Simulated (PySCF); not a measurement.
Intended: BI3, triplet, geometry from GFN2-xTB (a higher spin typed on purpose: for a closed-shell molecule this is an excited state) (all electrons, no relativity), HF/STO-3G (PySCF).

The PySCF input:
```python
from pyscf import gto, scf

mol = gto.M(
    atom='''
B    -0.00000000   -0.00000000    0.00000000
I     2.06079460   -0.36066386   -0.61755843
I    -0.76527340   -0.90866053    1.82948732
I    -1,29552119    1.26932438   -1.21192889
''',
    basis='sto-3g',
    charge=0,
    spin=2,
    verbose=4,
)

mf = scf.UHF(mol)
mf.kernel()
```

It wrote (shortened):

```
PySCF version 2.14.0

[INPUT] verbose = 4
[INPUT] num. atoms = 4
[INPUT] num. electrons = 164
[INPUT] charge = 0
[INPUT] spin (= nelec alpha-beta = 2S) = 2
[INPUT] symmetry False subgroup None
[INPUT] Mole.unit = angstrom
[INPUT] Symbol           X                Y                Z      unit          X                Y                Z       unit  Magmom
[INPUT]  1 B      0.000000000000   0.000000000000   0.000000000000 AA    0.000000000000   0.000000000000   0.000000000000 Bohr   0.0
[INPUT]  2 I      2.060794600000  -0.360663860000  -0.617558430000 AA    3.894337392983  -0.681555918428  -1.167016298616 Bohr   0.0
[INPUT]  3 I     -0.765273400000  -0.908660530000   1.829487320000 AA   -1.446157136415  -1.717119541902   3.457229983165 Bohr   0.0
[INPUT]  4 I     -1.000000000000 29552119.000000000000   1.269324380000 AA   -1.889726124565 55845411.310555532575   2.398675441433 Bohr   0.0

nuclear repulsion = 522.000752496186
number of shells = 36
number of NR pGTOs = 258
number of NR cGTOs = 86
basis = sto-3g
ecp = {}

******** <class 'pyscf.scf.uhf.UHF'> ********
method = UHF
initial guess = minao
damping factor = 0
level_shift factor = 0
DIIS = <class 'pyscf.scf.diis.CDIIS'>
diis_start_cycle = 1
diis_space = 8
diis_damp = 0
SCF conv_tol = 1e-09
SCF conv_tol_grad = None
SCF max_cycles = 50
direct_scf = True
direct_scf_tol = 1e-13
number electrons alpha = 83  beta = 81
Set gradient conv threshold to 3.16228e-05
init E= -20509.7204848386

cycle= 1 E= -20576.2384566463  delta_E= -66.5  |g|= 0.337  |ddm|= 2.15
cycle= 2 E= -20576.3593181796  delta_E= -0.121  |g|= 0.194  |ddm|= 1.21
cycle= 3 E= -20576.3999266692  delta_E= -0.0406  |g|= 0.0544  |ddm|= 0.393
cycle= 4 E= -20576.4090957828  delta_E= -0.00917  |g|= 0.0189  |ddm|= 0.317
cycle= 5 E= -20576.4103738138  delta_E= -0.00128  |g|= 0.00745  |ddm|= 0.129
cycle= 6 E= -20576.4105731871  delta_E= -0.000199  |g|= 0.00286  |ddm|= 0.0461
cycle= 7 E= -20576.4106055048  delta_E= -3.23e-05  |g|= 0.000709  |ddm|= 0.0238
cycle= 8 E= -20576.4106072327  delta_E= -1.73e-06  |g|= 0.000181  |ddm|= 0.00478
cycle= 9 E= -20576.4106073344  delta_E= -1.02e-07  |g|= 4.73e-05  |ddm|= 0.00104
cycle= 10 E= -20576.4106073427  delta_E= -8.36e-09  |g|= 1.26e-05  |ddm|= 0.00029
cycle= 11 E= -20576.4106073434  delta_E= -6.44e-10  |g|= 2.58e-06  |ddm|= 7.92e-05
Extra cycle  E= -20576.4106073434  delta_E=    0  |g|= 1.34e-06  |ddm|= 8.75e-06
converged SCF energy = -20576.4106073434  <S^2> = 2.0066322  2S+1 = 3.0044182
```

### Question
What went wrong, and how is it mended?

### Answer
A coordinate of atom 4 has a decimal comma. The run ends without an error, but with the wrong result: -20576.41061 Eh against -20576.25313 Eh for the correct input (-98.8 kcal/mol). Signs: nuclear repulsion 522.00 Eh in place of 1373.14 Eh; the echoed geometry has atom 4 at x = -1 Å, y = 29552119 Å, because the comma was read as a separator, so the energy is that of BI2 plus a distant I atom. <S^2> gives no warning (2.007 against 2.004). Mend: use a decimal point.
```diff
     atom='''
-B    -0.00000000   -0.00000000    0.00000000
-I     2.06079460   -0.36066386   -0.61755843
-I    -0.76527340   -0.90866053    1.82948732
-I    -1,29552119    1.26932438   -1.21192889
+B    -0.000000   -0.000000    0.000000
+I     2.060795   -0.360664   -0.617558
+I    -0.765273   -0.908661    1.829487
+I    -1.295521    1.269324   -1.211929
 ''',
```
